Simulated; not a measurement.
Z-matrix (Å, degrees):
```
C
Si 1 1.903
B 1 1.528 2 106.5
H 1 1.094 2 104.3 3 -122.4
H 1 1.094 2 103.7 3 122.0
C 2 1.875 1 112.1 3 58.2
H 2 1.491 1 106.9 3 178.6
H 2 1.489 1 109.6 3 -64.5
H 3 1.199 1 120.8 2 87.2
H 3 1.200 1 120.8 2 -88.3
C 6 1.526 2 113.8 1 53.7
H 6 1.096 2 107.6 1 176.4
H 6 1.096 2 108.4 1 -69.4
H 11 1.093 6 111.4 2 -62.3
H 11 1.093 6 111.5 2 177.9
H 11 1.094 6 111.5 2 57.8
```

The species carries charge 0 and has multiplicity 1.

**Question.** List the ωB97M-V/def2-TZVPP orbital energies in eV. (An estimate is asked.)

**Answer.** The calculation gave: Occupied: -1806.84, -281.34, -281.20, -280.79, -187.67, -147.91, -102.03, -102.02, -102.00, -24.12, -22.48, -20.15, -16.79, -16.15, -15.19, -14.82, -13.98, -13.05, -12.80, -12.25, -11.47, -11.33, -10.95, -10.68. Lowest empty: 0.64, 2.33, 2.53, 2.94, 3.22, 3.49, 3.63, 4.10.

Wall-clock time of a run on this molecule (16 atoms): wB97M-V/def2-TZVPP single point, 19 s. It ran on 4 threads of Arm Neoverse V1. The host was shared, and the program was a development build.
